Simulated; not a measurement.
Reaction (isomerisation): `C[SiH](F)OCF` → `CC[Si](O)(F)F`

Isolated molecules relaxed with PBE0-D4/def2-TZVP; ΔE leaves out vibrations. CBS: MP2 limit from def2 TZ/QZ plus the TZ coupled-cluster correction, frozen cores. DFT in def2-TZVPP. HSE06 is defined as in plane-wave codes. One conformer a species, not always the lowest.

`C[SiH](F)OCF`:

```xyz
12

C    -0.771   -1.340    0.857
Si   -0.567    0.488    0.741
F     0.612    0.932    1.728
O    -0.171    1.004   -0.772
C     1.025    0.824   -1.419
F     1.255   -0.516   -1.647
H    -1.055   -1.632    1.871
H     0.159   -1.848    0.593
H    -1.550   -1.678    0.170
H    -1.780    1.253    1.094
H     0.973    1.318   -2.391
H     1.868    1.194   -0.825
```

`CC[Si](O)(F)F`:

Z-matrix (Å, degrees):
```
C
C 1 1.529
H 1 1.092 2 111.2
H 1 1.092 2 111.4 3 -120.0
H 1 1.092 2 111.1 3 120.1
Si 2 1.838 1 113.9 3 60.1
H 2 1.095 1 110.6 3 -61.3
H 2 1.095 1 110.7 3 -178.5
F 6 1.590 2 111.2 1 177.6
O 6 1.622 2 109.8 1 -60.3
F 6 1.591 2 111.3 1 61.3
H 10 0.958 6 119.8 2 176.6
```

```
             level  ΔE (kcal/mol)  difference from CCSD(T)/CBS
         r2SCAN-D4          -60.1                          2.4
           ωB97X-V          -58.2                          4.3
           ωB97M-V          -60.0                          2.5
              PBE0          -59.0                          3.5
           r2SCANh          -60.5                          2.0
             HSE06          -58.9                          3.6
RPA@PBE/def2-TZVPP          -58.1                          4.4
     CCSD/def2-SVP          -54.1                          8.4
     HF/def2-QZVPP          -59.2                          3.3
    CCSD/CBS(def2)          -62.8                         -0.3
       CCSD(T)/CBS          -62.5                            0
```

What do rigid-rotor, harmonic-oscillator terms from PBE0-D4/def2-TZVP frequencies (298.15 K, 1 bar) make of the CCSD(T)/CBS value? (Estimate.)

The calculation gave: ΔZPE = +1.1 kcal/mol, ΔH = -61.3 kcal/mol, ΔS = -7 J/(mol·K), ΔG = -60.8 kcal/mol. Modes under 50 cm⁻¹ make the entropy rough.

Largest T1 diagnostic among the species: 0.011.

From r2SCAN to r2SCAN0 (25 % exact exchange), in def2-TZVPP and without D4, ΔE moves by −1.2 kcal/mol. Leaving LDA and LC-ωPBE aside and taking each functional with its dispersion term where it has one, the values, not all of them listed here, spread over 4.7 kcal/mol, from PBE-QIDH to BLYP-D4. LDA lies −0.9 kcal/mol from PBE without D4.

CCSD(T)/CBS has its own doubt, a few kJ/mol and more with outer-core shells, so smaller differences from it don't rank the levels.

Wall times of runs on species here (12 atoms): BLYP-D4/def2-TZVPP single point (2 runs), 2.1 to 2.2 s each; PBE0-D4/def2-TZVPP single point (2 runs), 2.8 to 3.4 s each; wB97X-V/def2-TZVPP single point (2 runs), 7.5 to 9 s each; wB97M-V/def2-TZVPP single point (2 runs), 11 to 13 s each; PBE0-D4/def2-TZVP relaxation (2 runs), 30 to 44 s each; CCSD(T)/def2-TZVPP single point (2 runs), 4.9 to 6 min each. They ran on 4 threads of Arm Neoverse V2. The hosts were shared, and the program was a development build.
